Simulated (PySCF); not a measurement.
H6Al2O4, singlet, at the geometry of the source list; BLYP/STO-3G (PySCF).

The PySCF input:
```python
from pyscf import gto, scf, dft

mol = gto.Mole()
mol.atom = '''
    Al    1.26630000   -0.06190000   -0.02220000
    Al   -1.27150000    0.06080000    0.02700000
    H    -0.05730000    1.22750000    0.02390000
    O     2.01580000   -0.00290000    1.43080000
    H     2.37770000    0.03930000    2.30090000
    O     1.95360000    0.01740000   -1.50510000
    H     2.25900000    0.03590000   -2.39800000
    H     0.05300000   -1.22380000   -0.00660000
    O    -1.97770000   -0.03540000    1.49980000
    H    -2.26760000   -0.07650000    2.39730000
    O    -2.01000000    0.01600000   -1.43230000
    H    -2.34130000    0.00360000   -2.31550000
'''
mol.basis = 'sto-3g'
mol.verbose = 5
mol.build()

mf = dft.RKS(mol)
mf.xc = 'blyp'
mf.kernel()
```

Output, abridged:

```
PySCF version 2.14.0

[INPUT] verbose = 5
[INPUT] max_memory = 4000
[INPUT] num. atoms = 12
[INPUT] num. electrons = 64
[INPUT] charge = 0
[INPUT] spin (= nelec alpha-beta = 2S) = 0
[INPUT] symmetry False subgroup None
[INPUT] Mole.unit = angstrom
[INPUT] Symbol           X                Y                Z      unit          X                Y                Z       unit  Magmom
[...]
[INPUT] ---------------- BASIS SET ----------------
[INPUT] l, kappa, [nprim/nctr], expnt,             c_1 c_2 ...
[INPUT] Al
[...]
                                64.01186067       0.5353281423
                                17.32410761       0.4446345422
[...]
                                4.391813233       0.3995128261
                                1.42835397        0.7001154689
[...]
                                0.3893265318      0.2255954336
                                0.1523797659      0.900398426
[...]
                                4.391813233       0.6076837186
                                1.42835397        0.3919573931
[...]
                                0.3893265318      0.5951670053
                                0.1523797659      0.462001012
[INPUT] O
[...]
                                23.808861         0.53532814
                                6.4436083         0.44463454
[...]
                                1.1695961         0.39951283
                                0.380389          0.70011547
[...]
                                1.1695961         0.60768372
                                0.380389          0.39195739
[INPUT] H
[...]
                                0.62391373        0.53532814
                                0.1688554         0.44463454

nuclear repulsion = 361.32857280772
number of shells = 28
number of NR pGTOs = 132
number of NR cGTOs = 44
basis = sto-3g
ecp = {}

******** <class 'pyscf.dft.rks.RKS'> ********
method = RKS
initial guess = minao
damping factor = 0
level_shift factor = 0
DIIS = <class 'pyscf.scf.diis.CDIIS'>
diis_start_cycle = 1
diis_space = 8
diis_damp = 0
SCF conv_tol = 1e-09
SCF conv_tol_grad = None
SCF max_cycles = 50
direct_scf = True
direct_scf_tol = 1e-13
XC library pyscf.dft.libxc version 7.1.2
    S. Lehtola, C. Steigemann, M. J. T. Oliveira, and M. A. L. Marques,  SoftwareX 7, 1–5 (2018)
XC functionals = blyp
    A. D. Becke,  Phys. Rev. A 38, 3098 (1988)
    C. Lee, W. Yang, and R. G. Parr,  Phys. Rev. B 37, 785 (1988)
    B. Miehlich, A. Savin, H. Stoll, and H. Preuss,  Chem. Phys. Lett. 157, 200 (1989)
radial grids:
    Treutler-Ahlrichs [JCP 102, 346 (1995); DOI:10.1063/1.469408] (M4) radial grids

becke partition: Becke, JCP 88, 2547 (1988); DOI:10.1063/1.454033
pruning grids: <function nwchem_prune>
grids dens level: 3
symmetrized grids: False
atomic radii adjust function: <function treutler_atomic_radii_adjust>
small_rho_cutoff = 0
Set gradient conv threshold to 3.16228e-05
Initial guess from minao.
atom Al rad-grids = 80, ang-grids = [ 50  50  50  50  50  50  50  50  50  50  50  50  50  50  50  50  50  50
  50  50  50  50  50  86  86  86  86  86  86  86  86  86  86  86  86  86
 350 350 350 350 350 350 350 350 350 434 434 434 434 434 434 434 434 434
 434 434 434 434 434 434 434 434 434 350 350 350 350 350 350 350 350 350
 350 350 350 350 350 350 350 350]
atom H rad-grids = 50, ang-grids = [ 50  50  50  50  50  50  50  50  50  50  50  50  50  50  50  86  86  86
  86 266 266 266 266 266 302 302 302 302 302 302 302 302 302 302 302 302
 302 266 266 266 266 266 266 266 266 266 266 266 266 266]
atom O rad-grids = 75, ang-grids = [ 50  50  50  50  50  50  50  50  50  50  50  50  50  50  50  50  50  50
  50  50  50  50  50  86  86  86  86  86  86  86  86  86 266 266 266 266
 266 266 266 302 302 302 302 302 302 302 302 302 302 302 302 302 302 302
 302 302 302 302 302 266 266 266 266 266 266 266 266 266 266 266 266 266
 266 266 266]
tot_boxes 3536, boxes in each direction [14 11 15]
Padding 0 grids
tot grids = 153536
[...]
[...]
  mo_energy =
[-5.48210755e+01 -5.48208609e+01 -1.83683176e+01 -1.83678829e+01
 -1.83674778e+01 -1.83672557e+01 -3.74122268e+00 -3.74054488e+00
 -2.29327875e+00 -2.29198171e+00 -2.29008567e+00 -2.28996275e+00
 -2.28969410e+00 -2.28795394e+00 -7.36089311e-01 -7.34928345e-01
 -7.28184706e-01 -7.27507442e-01 -3.84888833e-01 -3.50890795e-01
 -3.08713359e-01 -3.05514258e-01 -2.68814651e-01 -1.98963472e-01
 -7.17588138e-02 -5.19658933e-02 -3.71307999e-02 -3.23841658e-02
 -3.09448069e-02 -2.79670971e-02 -2.54132802e-02 -2.50468948e-02
  1.51715958e-01  2.42737442e-01  2.50111532e-01  3.29899812e-01
  3.54261095e-01  3.69706064e-01  3.88743487e-01  4.39766789e-01
  5.20246670e-01  5.47383993e-01  5.55832017e-01  6.93201643e-01]
nelec by numeric integration = 63.999992382831124
E1 = -1808.7402915054622  E2 = 668.3121437621232  Ecoul = 742.8840464731951  Exc = -74.57190271107191
cycle= 8 E= -779.099574935619  delta_E= -9.33e-08  |g|= 0.000169  |ddm|= 0.00101
[...]
  mo_energy =
[-5.48210625e+01 -5.48208271e+01 -1.83682722e+01 -1.83678451e+01
 -1.83675680e+01 -1.83672824e+01 -3.74120915e+00 -3.74052804e+00
 -2.29326418e+00 -2.29196484e+00 -2.29007351e+00 -2.28994809e+00
 -2.28967585e+00 -2.28793831e+00 -7.36082230e-01 -7.34940999e-01
 -7.28170793e-01 -7.27526102e-01 -3.84886317e-01 -3.50891746e-01
 -3.08715385e-01 -3.05514926e-01 -2.68811212e-01 -1.98957754e-01
 -7.17594552e-02 -5.19680783e-02 -3.71329504e-02 -3.23807626e-02
 -3.09469653e-02 -2.79762397e-02 -2.53870124e-02 -2.50780473e-02
  1.51719630e-01  2.42741580e-01  2.50112347e-01  3.29899638e-01
  3.54267561e-01  3.69703869e-01  3.88745788e-01  4.39771009e-01
  5.20242308e-01  5.47385117e-01  5.55833105e-01  6.93204420e-01]
nelec by numeric integration = 63.99999238281955
E1 = -1808.7401355601078  E2 = 668.3119878070792  Ecoul = 742.8839088352861  Exc = -74.57192102820689
cycle= 9 E= -779.099574945309  delta_E= -9.69e-09  |g|= 3.91e-05  |ddm|= 0.000325
[...]
  mo_energy =
[-5.48210602e+01 -5.48208291e+01 -1.83682898e+01 -1.83678542e+01
 -1.83675600e+01 -1.83672908e+01 -3.74121013e+00 -3.74052989e+00
 -2.29326517e+00 -2.29196642e+00 -2.29007410e+00 -2.28994934e+00
 -2.28967799e+00 -2.28793981e+00 -7.36086321e-01 -7.34942625e-01
 -7.28175780e-01 -7.27527088e-01 -3.84886902e-01 -3.50894564e-01
 -3.08718374e-01 -3.05518199e-01 -2.68810205e-01 -1.98953087e-01
 -7.17621352e-02 -5.19712037e-02 -3.71355611e-02 -3.23852120e-02
 -3.09484663e-02 -2.79790995e-02 -2.53940304e-02 -2.50778040e-02
  1.51718355e-01  2.42741607e-01  2.50110895e-01  3.29897627e-01
  3.54270410e-01  3.69701257e-01  3.88744240e-01  4.39772242e-01
  5.20239386e-01  5.47382548e-01  5.55830339e-01  6.93202170e-01]
nelec by numeric integration = 63.999992382811605
E1 = -1808.7402445630557  E2 = 668.3120968094448  Ecoul = 742.8840289487463  Exc = -74.57193213930141
cycle= 10 E= -779.099574945891  delta_E= -5.83e-10  |g|= 7.44e-06  |ddm|= 7.65e-05
[...]
  mo_energy =
[-5.48210606e+01 -5.48208292e+01 -1.83682870e+01 -1.83678594e+01
 -1.83675629e+01 -1.83672835e+01 -3.74121032e+00 -3.74052993e+00
 -2.29326538e+00 -2.29196652e+00 -2.29007433e+00 -2.28994946e+00
 -2.28967797e+00 -2.28793989e+00 -7.36086418e-01 -7.34942125e-01
 -7.28176132e-01 -7.27526224e-01 -3.84886988e-01 -3.50894412e-01
 -3.08718180e-01 -3.05518048e-01 -2.68810409e-01 -1.98953558e-01
 -7.17619137e-02 -5.19709112e-02 -3.71354553e-02 -3.23849871e-02
 -3.09484123e-02 -2.79784575e-02 -2.53947710e-02 -2.50763928e-02
  1.51718292e-01  2.42741555e-01  2.50111014e-01  3.29897587e-01
  3.54270088e-01  3.69701276e-01  3.88744356e-01  4.39772086e-01
  5.20239652e-01  5.47382479e-01  5.55830527e-01  6.93202187e-01]
nelec by numeric integration = 63.99999238280664
E1 = -1808.740235217375  E2 = 668.3120874637876  Ecoul = 742.8840183313129  Exc = -74.57193086752524
Extra cycle  E= -779.099574945868  delta_E= 2.36e-11  |g|= 1.12e-05  |ddm|= 3.13e-05
converged SCF energy = -779.099574945868
```
